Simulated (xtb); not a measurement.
H2ISi, charge +1, singlet, at a GFN2-xTB geometry (a state made from the parent by changing its charge); xtb with GFN2-xTB.

Here is a job for xtb.
```
$ xtb mol.xyz --gfn 2 --chrg 1 --acc 0.0001 --json

# file mol.xyz
4

Si    -1.82000623     0.04632075    -0.02382735
I      0.57599065    -0.01465946     0.00754081
H     -2.49146625     1.33625566    -0.02296859
H     -2.55595083    -1.20779449    -0.04311171
```

It wrote (shortened):

```
   ID    Z sym.   atoms
    1   14 Si     1
    2   53 I      2
    3    1 H      3, 4

           -------------------------------------------------
          |                Calculation Setup                |
           -------------------------------------------------

           -------------------------------------------------
          |                 G F N 2 - x T B                 |
           -------------------------------------------------

          ...................................................
          :                      SETUP                      :
          :.................................................:
          :  # basis functions                  22          :
          :  # atomic orbitals                  20          :
          :  # shells                            8          :
          :  # electrons                        12          :
          :  max. iterations                   250          :
          :  Hamiltonian                  GFN2-xTB          :
          :  restarted?                      false          :
          :  GBSA solvation                  false          :
          :  PC potential                    false          :
          :  electronic temp.          300.0000000     K    :
          :  accuracy                    0.0001000          :
          :  -> integral cutoff          0.6500000E+02      :
          :  -> integral neglect         0.1000000E-11      :
          :  -> SCF convergence          0.1000000E-09 Eh   :
          :  -> wf. convergence          0.1000000E-07 e    :
          :  Broyden damping             0.4000000          :
          :  net charge                          1          :
          :  unpaired electrons                  0          :
          ...................................................

 iter      E             dE          RMSdq      gap      omega  full diag
   1     -5.9173481 -0.591735E+01  0.168E+01    4.68       0.0  T
   2     -6.0225276 -0.105179E+00  0.194E+01    1.70       1.0  T
   3     -6.1597684 -0.137241E+00  0.125E+01    2.96       1.0  T
   4     -5.2962744  0.863494E+00  0.192E+01    1.05       1.0  T
   5     -6.1625194 -0.866245E+00  0.301E+00    2.90       1.0  T
   6     -6.1628372 -0.317827E-03  0.181E+00    3.04       1.0  T
   7     -6.1629401 -0.102875E-03  0.120E+00    3.11       1.0  T
   8     -6.1627125  0.227615E-03  0.398E-01    3.24       1.0  T
   9     -6.1630210 -0.308520E-03  0.164E-01    3.11       1.0  T
[...]
         :: total energy              -6.129142129277 Eh    ::
[...]
        16                         -0.1582305              -4.3057
        17                         -0.1379435              -3.7536
       ...                                ...                  ...
        20                          0.8072316              21.9659
      -------------------------------------------------------------
                  HL-Gap            0.1154292 Eh            3.1410 eV
             Fermi-level           -0.5926029 Eh          -16.1255 eV

     #   Z          covCN         q      C6AA      α(0)
     1  14 Si       2.709     0.601   170.547    28.681
     2  53 I        0.868     0.178   358.967    32.707
     3   1 H        0.921     0.110     1.693     2.035
     4   1 H        0.921     0.110     1.693     2.035

 Mol. C6AA /au·bohr⁶  :       1182.766315
 Mol. C8AA /au·bohr⁸  :      89597.277150
 Mol. α(0) /au        :         65.458387

Wiberg/Mayer (AO) data.
largest (>0.10) Wiberg bond orders for each atom

 ---------------------------------------------------------------------------
     #   Z sym  total        # sym  WBO       # sym  WBO       # sym  WBO
 ---------------------------------------------------------------------------
     1  14 Si   3.349 --     2 I    1.618     4 H    0.865     3 H    0.865
     2  53 I    1.753 --     1 Si   1.618
     3   1 H    0.988 --     1 Si   0.865
     4   1 H    0.988 --     1 Si   0.865
 ---------------------------------------------------------------------------

Topologies differ in total number of bonds
Writing topology from bond orders to xtbtopo.mol

molecular dipole:
                 x           y           z       tot (Debye)
 q only:       -2.925       0.074      -0.038
   full:       -3.775       0.096      -0.049       9.598
molecular quadrupole (traceless):
                xx          xy          yy          xz          yz          zz
 q only:       11.698      -0.423      -4.888       0.243       0.009      -6.811
  q+dip:       13.010      -0.444      -4.400       0.284       0.026      -8.610
   full:       11.352      -0.440      -5.942       0.219      -0.010      -5.410

           -------------------------------------------------
          | TOTAL ENERGY               -6.129142129277 Eh   |
          | GRADIENT NORM               0.000020351724 Eh/α |
          | HOMO-LUMO GAP               3.140988265192 eV   |
           -------------------------------------------------

normal termination of xtb
```
